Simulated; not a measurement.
Reaction: H2SiO (oxosilane, SMILES [SiH2]=O) → HSiO (SMILES O=[SiH], doublet) + H (doublet) (the H-Si bond breaks)
Each species at its own B3LYP-D3(BJ)/def2-TZVP minimum.

Total energies in hartree. UHF or UKS for unpaired electrons; spin-orbit terms are left out. Correlated methods leave the cores frozen. No relativity. Where a partner has so few electrons that a lower coupled-cluster level is exact, that level stands in. The T1 diagnostic of H2OSi (O=[SiH2], singlet) reaches 0.025 in the sets run.

```csv
species,HF/cc-pV(T+d)Z,CCSD(T)/cc-pV(T+d)Z,HF/cc-pV(Q+d)Z,CCSD(T)/cc-pV(Q+d)Z,CCSDT(Q)/cc-pV(T+d)Z
"1: H2SiO (oxosilane, SMILES O=[SiH2])",-364.98686,-365.37464,-364.99721,-365.41049,-365.37630
"2: HSiO (SMILES O=[SiH], doublet)",-364.37268,-364.73640,-364.38275,-364.77034,-364.73876
3: H (doublet),-0.49981,-0.49981,-0.49995,-0.49995,-0.49981
```

Problem. Work out the bond dissociation energy (enthalpy at 298 K, B3LYP-D3(BJ) rigid-rotor harmonic-oscillator terms) in kJ/mol: take Hartree-Fock from cc-pV(Q+d)Z, extrapolate the CCSD(T) correlation energy as X^-3 (X = 3, 4), and add CCSDT(Q) - CCSD(T) in cc-pV(T+d)Z. The further terms named in the bracket sum to -0.00777 hartree. 1 hartree = 2625.5 kJ/mol.

Solution. 
Species 1: correlation (64·(-0.41328) - 27·(-0.38778))/37 = -0.43189; step -0.00166; E1 = -364.99721 + (-0.43189) + (-0.00166) = -365.43076
Species 2: correlation (64·(-0.38759) - 27·(-0.36372))/37 = -0.40501; step -0.00236; E2 = -364.38275 + (-0.40501) + (-0.00236) = -364.79012
Species 3: correlation (64·(0.00000) - 27·(0.00000))/37 = 0.00000; step +0.00000; E3 = -0.49995 + (0.00000) + (+0.00000) = -0.49995
-1·E1 +1·E2 +1·E3 -0.00777 = 0.13292 hartree = 349.0 kJ/mol.
